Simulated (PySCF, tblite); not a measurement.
Isomers of C7H8N (doublet state). Computed with GFN2-xTB (tblite): harmonic, unscaled wavenumbers at the GFN2-xTB geometry, gas phase. This tight-binding method is rough: wavenumbers can miss measured ones by several per cent, in bad cases by 10 to 20. One conformer each. Open shells enter through the occupations alone, without spin polarisation, and single modes of such species can be off by tens of per cent.

Electronic energies: B3LYP/pcH-1 single points on the GFN2-xTB geometries (PySCF, gas phase).

```json
{"SMILES": "N#C[C@@H]1[CH]C=CCC1", "electronic energy, lowest = 0 (kJ/mol)": "74.0"}
{"SMILES": "C#C[C@@H]1C[CH]N=CC1", "electronic energy, lowest = 0 (kJ/mol)": "236.9"}
{"SMILES": "[NH]Cc1ccccc1", "electronic energy, lowest = 0 (kJ/mol)": "85.3"}
{"SMILES": "[CH2]c1ccccc1N", "electronic energy, lowest = 0 (kJ/mol)": "0.0"}
{"SMILES": "C[CH]c1ccncc1", "electronic energy, lowest = 0 (kJ/mol)": "17.6"}
{"SMILES": "C#CC#C[C@H](C)[CH]N", "electronic energy, lowest = 0 (kJ/mol)": "366.4"}
{"SMILES": "N#C[C@@H]1CC=[C]CC1", "electronic energy, lowest = 0 (kJ/mol)": "181.3"}
{"SMILES": "N[C@@]12C=[C][C@@H](C=C1)C2", "electronic energy, lowest = 0 (kJ/mol)": "354.7"}
```

**Question.** How do GFN2-xTB zero-point energies change the relative energies?

**Answer.** 
```
                     SMILES  ZPE (kJ/mol)  of it from modes above 1550 cm⁻¹  electronic (kJ/mol)  with ZPE, lowest = 0 (kJ/mol)  lowest mode (cm⁻¹)  rings
             [CH2]c1ccccc1N         335.0                             162.4                  0.0                            0.0                 115      1
              C[CH]c1ccncc1         334.1                             154.9                 17.6                           16.7                  60      1
       N#C[C@@H]1[CH]C=CCC1         337.1                             157.9                 74.0                           76.2                  84      1
              [NH]Cc1ccccc1         332.3                             164.4                 85.3                           82.7                  56      1
        N#C[C@@H]1CC=[C]CC1         338.3                             167.2                181.3                          184.6                 106      1
       C#C[C@@H]1C[CH]N=CC1         331.5                             158.8                236.9                          233.5                  99      1
N[C@@]12C=[C][C@@H](C=C1)C2         339.4                             171.4                354.7                          359.2                 258      2
        C#CC#C[C@H](C)[CH]N         321.3                             178.5                366.4                          352.7                  51      0
```

The zero-point energies span 18.1 kJ/mol, from `C#CC#C[C@H](C)[CH]N` to `N[C@@]12C=[C][C@@H](C=C1)C2`. The lowest isomer stays, but the order above it changes.

**Question.** And how do the electronic energies of GFN2-xTB itself compare?

**Answer.** `[CH2]c1ccccc1N` 8.7; `C[CH]c1ccncc1` 0.0; `N#C[C@@H]1[CH]C=CCC1` 88.1; `[NH]Cc1ccccc1` 111.9; `N#C[C@@H]1CC=[C]CC1` 196.7; `C#C[C@@H]1C[CH]N=CC1` 164.7; `N[C@@]12C=[C][C@@H](C=C1)C2` 265.4; `C#CC#C[C@H](C)[CH]N` 372.4 kJ/mol, lowest = 0. Against the energies above, taken from the same isomer `[CH2]c1ccccc1N`, the largest difference is 98.0 kJ/mol.

**Question.** What do entropy and thermal enthalpy add at 298.15 K and 1 bar (rigid rotor, harmonic oscillator, one conformer each)?

**Answer.** 
```tsv
SMILES	point group	symmetry number	S (J/(mol K))	H − H(0) (kJ/mol)	ZPE + H − H(0) − TS (kJ/mol)
[CH2]c1ccccc1N	C1	1	350.4	21.69	252.2
C[CH]c1ccncc1	Cs	1	364.9	22.45	247.8
N#C[C@@H]1[CH]C=CCC1	C1	1	357.3	21.78	252.3
[NH]Cc1ccccc1	C1	1	361.3	22.04	246.7
N#C[C@@H]1CC=[C]CC1	C1	1	357.6	21.83	253.5
C#C[C@@H]1C[CH]N=CC1	C1	1	361.7	22.66	246.4
N[C@@]12C=[C][C@@H](C=C1)C2	C1	1	331.5	19.23	259.8
C#CC#C[C@H](C)[CH]N	C1	1	417.0	29.73	226.7
```

S holds R ln(2S + 1) for the spin.

Wall time of the runs with 16 atoms in the input: PySCF (8 runs), 58 s to 1.9 min each. They ran on one thread of various AMD EPYC and Arm Neoverse processors. Each time covers all that its run computed. The hosts were shared, so the times are rough.
